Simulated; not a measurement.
Species: the uranium ion U+. Configuration: [Rn] 5f3 7s2.

All-electron calculation, scalar-relativistic Kohn-Sham, LDA (Slater exchange, Perdew-Wang correlation), spin-polarised, spherical densities, finite nucleus; open shells are filled with parallel spins first (spin-orbit coupling, left out, can overturn this in heavy ions); Fermi nuclear charge, rms radius 5.8571 fm. Program: a radial shooting solver on a logarithmic mesh with Libxc functionals.

Energy parts (eV):
total: -760485.97
kinetic: 892805.65
electron-nucleus: -1923437.73
Hartree: 282599.86
exchange-correlation: -12453.76

Orbitals (lengths in bohr, moments of r in powers of bohr; <r^-3> diverges for s and p1/2; r(90%) holds 90 % of the orbital's charge):
| orbital | occ. | eigenvalue (eV) | <r^-3> | r(90%) |
|---|---|---|---|---|
| 1s up | 1 | -115841.4 | - | 0.0253 |
| 1s down | 1 | -115841.4 | - | 0.0253 |
| 2s up | 1 | -21669.91 | - | 0.0896 |
| 2s down | 1 | -21669.90 | - | 0.0896 |
| 2p up | 3 | -18026.85 | 47450 | 0.0874 |
| 2p down | 3 | -18026.84 | 47450 | 0.0874 |
| 3s up | 1 | -5476.988 | - | 0.217 |
| 3s down | 1 | -5476.736 | - | 0.217 |
| 3p up | 3 | -4465.072 | 11510 | 0.228 |
| 3p down | 3 | -4464.813 | 11510 | 0.228 |
| 3d up | 5 | -3582.101 | 1280 | 0.214 |
| 3d down | 5 | -3581.893 | 1280 | 0.214 |
| 4s up | 1 | -1400.198 | - | 0.458 |
| 4s down | 1 | -1400.008 | - | 0.458 |
| 4p up | 3 | -1069.345 | 3026 | 0.498 |
| 4p down | 3 | -1069.169 | 3026 | 0.498 |
| 4d up | 5 | -735.0828 | 306.7 | 0.530 |
| 4d down | 5 | -734.8915 | 306.7 | 0.530 |
| 4f up | 7 | -380.5422 | 68.47 | 0.550 |
| 4f down | 7 | -380.2719 | 68.47 | 0.550 |
| 5s up | 1 | -317.5824 | - | 0.942 |
| 5s down | 1 | -316.6871 | - | 0.941 |
| 5p up | 3 | -215.0499 | 717.7 | 1.07 |
| 5p down | 3 | -213.8936 | 721.0 | 1.07 |
| 5d up | 5 | -107.0342 | 58.92 | 1.29 |
| 5d down | 5 | -105.5963 | 59.29 | 1.29 |
| 5f up | 3 | -11.4912 | 5.578 | 2.34 |
| 5f down | 0 | -10.0163 | 5.457 | 2.43 |
| 6s up | 1 | -56.1261 | - | 2.08 |
| 6s down | 1 | -54.5745 | - | 2.09 |
| 6p up | 3 | -31.2652 | 118.3 | 2.59 |
| 6p down | 3 | -30.0354 | 115.1 | 2.62 |
| 7s up | 1 | -10.2597 | - | 5.21 |
| 7s down | 1 | -9.9842 | - | 5.29 |

The highest occupied level is 7s down at -9.984 eV. The configuration is held as typed, so some empty levels lie below it. For comparison, the ionisation energy in NIST's Atomic Spectra Database is 11.6 eV (measured). In exact Kohn-Sham theory the highest level is minus the ionisation energy, but local and semilocal functionals leave it too shallow, through self-interaction and a potential that decays too fast; potentials with the right tail come closer. The density falls to 0.001 e/bohr^3 at r = 4.96 bohr. Spin moment in Bohr magnetons: 3. The electron density at the nucleus is 6.736e+06 e/bohr^3 (large components only).

Timing: the run behind this took 0.42 s (wall time) on one thread (processor not recorded).
